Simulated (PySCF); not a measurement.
B(H)3(PH3) cation (BH₆P), SMILES B.P (of its parts, which are bonded in the computed structure), charge +1, multiplicity 2.

The structure is a stationary point at B3LYP-D3(BJ)/def2-TZVP. The geometry has at least one imaginary mode, so it is a saddle point at that level. The multiplicity is an assumed one; other spin states were not compared. The isomer is the one that the SMILES or the coordinates give; other isomers of the formula were not compared.

All values below come from PySCF 2.14.0 with TDA-B3LYP/def2-SVPD.

Vertical excitations. 

```
state    energy (eV)  λ (nm)      f                                                                      main pairs
-------  -----------  ------  -----  ------------------------------------------------------------------------------
root 1          3.44     360  0.013                                                                β HOMO→LUMO 97 %
root 2          3.97     312  0.011                                                              β HOMO−1→LUMO 97 %
root 3          6.10     203  0.017                                                              β HOMO−2→LUMO 98 %
root 4          6.15     202  0.006                                                              β HOMO−3→LUMO 98 %
root 5          6.86     181  0.043                                                                α HOMO→LUMO 94 %
root 6          7.48     166  0.006                                                              α HOMO→LUMO+1 97 %
root 7          7.78     159  0.011                                           α HOMO→LUMO+2 83 %, β HOMO−4→LUMO 9 %
root 8          7.87     158  0.019                                           α HOMO→LUMO+3 82 %, β HOMO−4→LUMO 6 %
root 9          8.02     155  0.056  α HOMO→LUMO+2 12 %, α HOMO→LUMO+4 12 %, α HOMO→LUMO+3 12 %, β HOMO−4→LUMO 52 %
root 10         8.64     144  0.013                                           α HOMO→LUMO+4 71 %, β HOMO−4→LUMO 8 %
```
Unrestricted roots are not spin-pure.
